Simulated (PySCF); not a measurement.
Compound: C9H13F.
Cartesian coordinates in Å at the PBE0-D3(BJ)/def2-SVP level; atoms count from 1:
```xyz
23
C9H13F angstrom
C      3.5091    0.5562    0.1052
C      2.3632    0.4467   -0.5681
C      1.0551    0.0069    0.0037
C      0.4571   -1.2492   -0.6669
C     -1.0388   -1.1569   -0.4156
C     -1.8572   -0.3033   -1.3365
C     -1.3655    0.2697   -0.0388
C     -2.3425    0.5843    1.0458
F     -1.7452    0.4624    2.2813
C     -0.0641    1.0643   -0.0890
H      3.5672    0.3172    1.1722
H      4.4304    0.8880   -0.3808
H      2.3497    0.6973   -1.6382
H      1.1916   -0.2237    1.0736
H      0.6830   -1.2595   -1.7477
H      0.8916   -2.1677   -0.2467
H     -1.5409   -1.9827    0.0967
H     -1.3954    0.0599   -2.2601
H     -2.9239   -0.5296   -1.4278
H     -2.7223    1.6176    0.9542
H     -3.2023   -0.1065    1.0013
H      0.0167    1.6447   -1.0243
H      0.0037    1.7801    0.7428
```

Method: PySCF, TDDFT CAM-B3LYP/def2-SVPD, vertical, gas phase, core orbitals frozen in the response.

Computed states:

```csv
state,E (eV),f
S1,7.33,0.062
S2,7.37,0.571
S3,7.63,0.0009
S4,7.67,0.014
S5,7.87,0.0040
S6,8.01,0.058
S7,8.06,0.0005
S8,8.13,0.0038
S9,8.21,0.0023
S10,8.37,0.060
```

Each state is given a Gaussian of 0.4 eV full width at half maximum, with ε(max) = 2.175×10⁸ f / Δν̃ (Δν̃ the width in cm⁻¹). The width is an assumption, not a result. The curve ends short of the highest state used, and states not computed would add to its high-energy end.

Question: What does the envelope look like, and where are its maxima?

Answer: 
(λ (nm), ε (L mol⁻¹ cm⁻¹)): (159.6, 5045), (160.4, 6406), (161.3, 8926), (162.1, 12151), (163.0, 16858), (163.8, 21814), (164.6, 27149), (165.5, 33023), (166.3, 37537), (167.2, 41172), (168.0, 42713), (168.9, 42340), (169.7, 40223), (170.6, 36199), (171.4, 31630), (172.3, 25978), (173.1, 20975), (174.0, 15802), (174.8, 11843), (175.6, 8583), (176.5, 5747), (177.3, 3891), (178.2, 2419), (179.0, 1536), (179.9, 890), (180.7, 532), (181.6, 289), (182.4, 163), (183.3, 83), (184.1, 45)

Maxima: 168 nm (7.37 eV), ε about 43000, made up of S2 (90%) (ε in L mol⁻¹ cm⁻¹; maxima over ε = 5, shares over 10%).

Question: Coming from long wavelengths, where does ε first pass 100 L mol⁻¹ cm⁻¹?

Answer: At about 183 nm (6.77 eV), 0.56 eV below S1.

Question: What would ε be at 7.37 eV, the highest of these maxima, with half the width (0.2 eV)?

Answer: About 84700 L mol⁻¹ cm⁻¹ against 42800, a factor of about 1.98; a lone state at its own centre would give exactly 2.

All these states lie below the vertical ionisation energy of 9.48 eV (ΔSCF).

One conformer stands for the species.

Time and hardware: the TDDFT CAM-B3LYP/def2-SVPD run behind this (23 atoms in its input) took 13 min of wall time on one thread (processor not recorded).
